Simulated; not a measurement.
Reactions of C3H5ClSi (`ClCC1=C[SiH2]1`).

Isolated molecules relaxed with PBE0-D4/def2-TZVP; ΔE leaves out vibrations. CCSD(T)/CBS is the MP2 limit (def2-TZVPP, def2-QZVPP) plus CCSD(T) − MP2 in def2-TZVPP, frozen cores. This one scheme is used for every species. Functionals use def2-TZVPP. Elements past krypton have def2 core potentials. For I, Se outer-core shells are correlated without core-valence functions, which leaves a few kJ/mol of doubt a bond. Scalar relativity is left out up to krypton. Each species was taken in one conformer, which may not be the lowest.

```
                                                           reaction  B2PLYP (kJ/mol)  HF/CBS(def2) (kJ/mol)  r2SCAN-D4 (kJ/mol)  PBE-D4 (kJ/mol)  CCSD(T)/CBS(def2) (kJ/mol)
                `ClCC1=C[SiH2]1` + `OCF` → `FCOC1=C[SiH2]1` + `CCl`               23                     23                  19               20                          30
`ClCC1=C[SiH2]1` + `[SiH3][SeH]` → `ClC[SiH2][SeH]` + `C1=C[SiH2]1`              -18                    -15                 -20              -17                         -22
                   `ClCC1=C[SiH2]1` + HCl → `ClC1=C[SiH2]1` + `CCl`               22                     26                  20               18                          28
   `ClCC1=C[SiH2]1` + `Cl[SiH2]I` → `ClC[SiH](Cl)I` + `C1=C[SiH2]1`              -19                    -12                 -22              -21                         -25
```

Largest T1 diagnostic: 0.013, for `FCOC1=C[SiH2]1`.

Wall times of runs on species here (2 to 11 atoms): PBE-D4/def2-TZVPP single point (11 runs), 0.25 to 4.7 s each; PBE0-D4/def2-TZVP vibrational analysis (9 runs), 1.5 s to 2.9 min each. They ran on 2 to 4 threads of various Arm Neoverse and Intel Xeon processors (where recorded). Some hosts were shared with other jobs. The program was a development build.
